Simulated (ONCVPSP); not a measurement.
## Mn (Z = 25): excitation energies, all-electron against ONCV

manganese, optimised norm-conserving Vanderbilt (ONCV), made with ONCVPSP 4.0.1 (LDA (Perdew-Wang 92), scalar-relativistic). Core [Ar], reference 3d5 4s2. Waves: 4s: rc 2.25 bohr, ncon 3, nbas 7, qcut 3 1/bohr, 3 projectors, debl 1.5 Ha; p scattering state at 0.07 Ha: rc 1.95 bohr, ncon 4, nbas 7, qcut 4.8 1/bohr, 1 projector; 3d: rc 1.15 bohr, ncon 4, nbas 8, qcut 15.8 1/bohr, 2 projectors, debl 3.9 Ha. Local part: polynomial inside 1.00 bohr (lpopt 5, dvloc0 2 Ha). Core correction: Teter function, fcfact 1.75, rcfact 1.75.

Energies are relative to the spin-unpolarised reference configuration 3d5 4s2; without spin polarisation the order of configurations can differ from experiment. Not all tests gave a result: 1 of 4 tests not solved or not reliable.

```json
{"valence configuration": "3d5 4s1", "charge": "+1", "ΔE all-electron (eV)": "8.647", "error AE − PS (meV)": "-26"}
{"valence configuration": "3d5 4s0", "charge": "+2", "ΔE all-electron (eV)": "24.517", "error AE − PS (meV)": "-188"}
{"valence configuration": "3d4 4s0", "charge": "+3", "ΔE all-electron (eV)": "57.332", "error AE − PS (meV)": "-441"}
```

Levels in the configuration 3d4 4s0:

| level | all-electron (eV) | pseudo (eV) |
| --- | --- | --- |
| 3d | -41.493 | -42.050 |

Note: no bound ghost flagged; GHOST(+) flagged for s at 18.4 eV.

Time and hardware: the ONCVPSP run behind this took 4 s (wall time) on one thread (processor not recorded). The command was `oncvpsp.x < Mn.dat > Mn.out`.
